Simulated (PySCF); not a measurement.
Species: C2H4N2Si2.
SMILES: `N#C[SiH2][SiH2]C#N`

Computed with PySCF 2.14.0, density-fitted response routines, TDDFT PBE0/def2-SVPD, vertical, gas phase, core orbitals frozen in the response. Isolated species at its PBE0-D3(BJ)/def2-SVP geometry (one conformer only). Torsions of this conformer, `[N:1]#[C:2][SiH2:3][SiH2:4][C:5]#[N:6]`: C2–Si3–Si4–C5 -65°.

Each state is given a Gaussian of 0.4 eV full width at half maximum, with ε(max) = 2.175×10⁸ f / Δν̃ (Δν̃ the width in cm⁻¹). The width is an assumption, not a result. The curve ends short of the highest state used, and states not computed would add to its high-energy end.

E (eV), ε (L mol⁻¹ cm⁻¹) and a bar:
```
     5.94          4 
     5.96          5 
     5.98          8 
     6.00         12 
     6.02         18 
     6.04         26 
     6.06         37 
     6.08         52 
     6.10         73 
     6.12        101 
     6.14        136 
     6.16        183 
     6.18        241 #
     6.20        315 #
     6.22        405 #
     6.24        514 #
     6.26        645 ##
     6.28        798 ##
     6.30        974 ##
     6.32       1175 ###
     6.34       1400 ####
     6.36       1647 ####
     6.38       1915 #####
     6.40       2201 ######
     6.42       2502 ######
     6.44       2815 #######
     6.46       3135 ########
     6.48       3459 #########
     6.50       3785 ##########
     6.52       4112 ##########
     6.54       4439 ###########
     6.56       4768 ############
     6.58       5100 #############
     6.60       5439 ##############
     6.62       5791 ###############
     6.64       6160 ###############
     6.66       6550 ################
     6.68       6964 ##################
     6.70       7405 ###################
     6.72       7871 ####################
     6.74       8358 #####################
     6.76       8861 ######################
     6.78       9368 ########################
     6.80       9869 #########################
     6.82      10348 ##########################
     6.84      10789 ###########################
     6.86      11177 ############################
     6.88      11498 #############################
     6.90      11736 ##############################
     6.92      11884 ##############################
     6.94      11934 ##############################
     6.96      11884 ##############################
     6.98      11739 ##############################
     7.00      11504 #############################
     7.02      11194 ############################
     7.04      10822 ###########################
```

(1) Locate the maxima and give the states behind the curve.

(2) On this curve, what absorbance would a 10⁻⁴ mol/L sample give at 193 nm over a 1 cm path?

(3) Coming from long wavelengths, where does ε first pass 100 L mol⁻¹ cm⁻¹?

Answers

(1) 179 nm (6.94 eV), ε about 12000, made up of S4 (54%) and S6 (33%) (ε in L mol⁻¹ cm⁻¹; maxima over ε = 5, shares over 10%). The states used: S1 6.54 eV (f 0.019); S2 6.60 eV (f 0.036); S3 6.88 eV (f 0.014); S4 6.90 eV (f 0.099); S5 7.01 eV (f 0.0004); S6 7.03 eV (f 0.068); S7 7.38 eV (f 0.060); S8 7.41 eV (f 0.025); S9 7.58 eV (f 0.074); S10 7.64 eV (f 0.0081).

(2) 193 nm is 6.424 eV, where ε is about 2600 L mol⁻¹ cm⁻¹, so A = ε c l ≈ 0.26 (Beer–Lambert, with the gas-phase spectrum and the assumed width).

(3) At about 203 nm (6.12 eV), 0.42 eV below S1.

The vertical ionisation energy (ΔSCF) is 11.08 eV, 3.45 eV above S10.

Timing: the TDDFT PBE0/def2-SVPD run behind this (10 atoms in its input) needed 3.2 min of wall time on one thread (processor not recorded).
